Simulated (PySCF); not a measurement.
Job for PySCF: R-HF/STO-3G on BFH4O (SMILES BF.O), a point of a bond scan (R = 1.936 Å).

```python
from pyscf import gto, scf, dft, mp
from pyscf.data.elements import chemcore

mol = gto.M(
    atom='''
    B    -0.69712148    0.24214872    0.15347662
    H    -0.93346097    0.39114783    1.32104340
    H    -1.54976694   -0.17853158   -0.57952617
    F     0.15679436    1.16836710   -0.40105240
    O     0.34632678   -1.19622151    0.24625223
    H     1.90194414   -0.74636307    1.30655079
    H     0.66293638   -1.39759941   -0.64584812
    ''',
    basis='sto-3g',
    charge=0, spin=0, verbose=3, max_memory=1800)
mf = scf.RHF(mol)
mf.conv_tol = 1e-8
mf.max_cycle = 100
mf.kernel()
if not mf.converged:
    mf = mf.newton().run(mf.mo_coeff, mf.mo_occ)
```

Program output:

```
converged SCF energy = -198.327746667852
```

The run converged.

Cost: about 0.24 core-seconds (a rough figure).
